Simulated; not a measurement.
Task: Bk21+, 76 electrons, occupied as [Xe] 4f14 5d8. Method: scalar-relativistic Kohn-Sham, Slater X-alpha with alpha = 0.945, spin-polarised, spherical densities, finite nucleus; open shells are filled with parallel spins first (spin-orbit coupling, left out, can overturn this in heavy ions); Fermi nuclear charge, rms radius 5.82 fm (estimated from 0.836 A^(1/3) + 0.57 fm); computed with a radial shooting solver on a logarithmic mesh with Libxc functionals. Some entries of the table are withheld. Estimate them.

| orbital | occ. | eigenvalue (eV) | <1/r> (bohr^-1) | <r> (bohr) |
|---|---|---|---|---|
| 1s up | 1 | -132933.5 | 135.4 | 0.01259 |
| 1s down | 1 | -132933.5 | 135.4 | 0.01259 |
| 2s up | 1 | -25847.29 | 31.99 | 0.05275 |
| 2s down | 1 | -25846.45 | 31.99 | 0.05275 |
| 2p up | 3 | -21178.97 | 25.92 | 0.04987 |
| 2p down | 3 | -21178.22 | 25.92 | 0.04987 |
| 3s up | 1 | -7022.441 | 11.75 | 0.1361 |
| 3s down | 1 | -7021.967 | 11.75 | 0.1361 |
| 3p up | 3 | -5740.045 | 10.06 | 0.1414 |
| 3p down | 3 | -5739.549 | 10.06 | 0.1414 |
| 3d up | 5 | -4715.633 | 9.277 | 0.1289 |
| 3d down | 5 | -4714.953 | 9.277 | 0.1289 |
| 4s up | 1 | -2205.612 | 5.169 | 0.2920 |
| 4s down | 1 | -2204.772 | 5.169 | 0.2919 |
| 4p up | 3 | -1784.672 | 4.491 | 0.3161 |
| 4p down | 3 | -1783.822 | 4.491 | 0.3160 |
| 4d up | 5 | -1392.691 | 4.065 | 0.3258 |
| 4d down | 5 | -1391.707 | 4.066 | 0.3257 |
| 4f up | 7 | -990.0007 | 3.740 | 0.3151 |
| 4f down | 7 | -988.9966 | 3.742 | 0.3148 |
| 5s up | 1 | (1) | 2.445 | 0.5821 |
| 5s down | 1 | (2) | 2.450 | 0.5814 |
| 5p up | 3 | -712.4863 | (3) | 0.6443 |
| 5p down | 3 | -708.6014 | (4) | 0.6438 |
| 5d up | 5 | -568.9475 | 1.881 | 0.7099 |
| 5d down | 3 | -564.9541 | 1.882 | 0.7100 |

Result: 
(1) 5s up eigenvalue (eV): -854.1377
(2) 5s down eigenvalue (eV): -850.6418
(3) 5p up <1/r> (bohr^-1): 2.137
(4) 5p down <1/r> (bohr^-1): 2.139

Timing: the run behind this took 0.27 s of wall time on one thread (processor not recorded).
